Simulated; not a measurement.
Reactions of `O[SiH](O)[O][GeH3]`.

Program: an electronic-structure code. Geometries: PBE0-D4/def2-TZVP. ΔE: electronic, gas phase. CCSD(T)/CBS is the MP2 limit (def2-TZVPP, def2-QZVPP) plus CCSD(T) − MP2 in def2-TZVPP, frozen cores. This one scheme is used for every species. DFT in def2-TZVPP. No spin–orbit coupling; open shells (•) take unrestricted orbitals. For Ge outer-core shells are correlated without core-valence functions, which leaves a few kJ/mol of doubt a bond. Scalar relativity is left out up to krypton. One conformer a species, not always the lowest.

| reaction | PBE-D4 (eV) | HF/CBS(def2) (eV) | CCSD(T)/CBS(def2) (eV) |
| --- | --- | --- | --- |
| `O[SiH](O)[O][GeH3]` + `N[SiH](Cl)Cl` → `O[SiH](O)N[SiH](Cl)Cl` + `[OH][GeH3]` | 0.52 | 0.75 | 0.58 |
| `O[SiH](O)[O][GeH3]` → `O[SiH2][O][GeH2][OH]` | 0.78 | 0.85 | 0.83 |
| `O[SiH](O)[O][GeH3]` → `[O][GeH3]`• + `O[SiH]O`• | 5.76 | 4.84 | 6.28 |
| `O[SiH](O)[O][GeH3]` + `CC(=O)O` → `CC(=O)[O][GeH3]` + `O[SiH](O)O` | 0.02 | 0.13 | 0.03 |
| `O[SiH](O)[O][GeH3]` + `[NH2][GeH2][OH]` → `[OH][GeH2][NH][SiH](O)O` + `[OH][GeH3]` | 0.29 | 0.62 | 0.38 |
| `O[SiH](O)[O][GeH3]` + HCl → `O[SiH](Cl)[O][GeH3]` + H₂O | -0.04 | 0.12 | 0.01 |
| `O[SiH](O)[O][GeH3]` + CH₃NH₂ → `C[NH][GeH3]` + `O[SiH](O)O` | 0.35 | 0.55 | 0.39 |
| `O[SiH](O)[O][GeH3]` + `C[SiH2]O` → `C[SiH2][O][GeH3]` + `O[SiH](O)O` | -0.01 | -0.02 | -0.01 |
| `O[SiH](O)[O][GeH3]` + `CN[SiH2]O` → `C[N]([GeH3])[SiH2]O` + `O[SiH](O)O` | 0.27 | 0.51 | 0.27 |
| `O[SiH](O)[O][GeH3]` → `O[SiH](O)O` + `[GeH2]` | 2.02 | 2.02 | 2.13 |

Largest T1 diagnostic: 0.015, for `[O][GeH3]`•.

Wall-clock times of runs on species here (2 to 14 atoms): PBE-D4/def2-TZVPP single point (22 runs), 0.25 to 15 s each on 2 to 4 threads, plus one NVIDIA H100 GPU for 3 of the runs; PBE0-D4/def2-TZVP vibrational analysis (16 runs), 0.8 s to 3.2 min each on 2 to 4 threads. They ran on various AMD EPYC, Arm Neoverse and Intel Xeon processors (where recorded). Some hosts and some GPUs were shared, and the program was a development build.
